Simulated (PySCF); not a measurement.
Computed magnetic data of one metal complex (SC-NEVPT2 in the d shell, PySCF, with spin-orbit coupling):

```
T / K  χT / cm³ K mol⁻¹  μeff / μB
    2             0.864       2.63
    5             0.865       2.63
   10             0.865       2.63
   20             0.866       2.63
   30             0.867       2.63
   50             0.868       2.63
   75             0.870       2.64
  100             0.872       2.64
  150             0.875       2.65
  200             0.879       2.65
  250             0.883       2.66
  300             0.887       2.66
```

Powder magnetisation at 2 K: 0.38 μB at 0.5 T, 0.73 μB at 1 T, 1.25 μB at 2 T, 1.54 μB at 3 T, 1.77 μB at 5 T, 1.84 μB at 7 T.

Q: Which of these complexes, all computed at model or optimised geometries, gave the data?
A. MoCl4 (d2, tetrahedral)
B. [Ti(SH)5]3- (d2, square pyramidal)
C. [VBr6]3- (d2, octahedral)
D. [Ti(NCH)2]2+ (d2, linear)

A: A. MoCl4 (d2, tetrahedral) has NEVPT2: 2S+1 = 3, 2.66 μB at 300 K, 2.63 μB at 10 K, 1.84 μB at 7 T. The others: [VBr6]3- (d2, octahedral) has NEVPT2: 2S+1 = 3, 2.74 μB at 300 K, 0.96 μB at 10 K, 0.33 μB at 7 T; [Ti(SH)5]3- (d2, square pyramidal) has NEVPT2: 2S+1 = 3, 2.88 μB at 300 K, 2.61 μB at 10 K, 1.61 μB at 7 T; [Ti(NCH)2]2+ (d2, linear) has NEVPT2: 2S+1 = 3, 3.29 μB at 300 K, 1.15 μB at 10 K, 0.48 μB at 7 T.

The d shell alone is too small an active space for MoCl4 (an active orbital has only 0.64 squared overlap with the free ion's shell): its levels, fitted parameters, g values and moments show what this model gives and aren't sound predictions.

Cost: 4 timed runs behind this (inputs of 5 to 11 atoms) took 7.9 to 93 s of wall time each, on one thread of various Arm Neoverse and Intel Xeon processors. The hosts were shared with other jobs, which can slow a run.
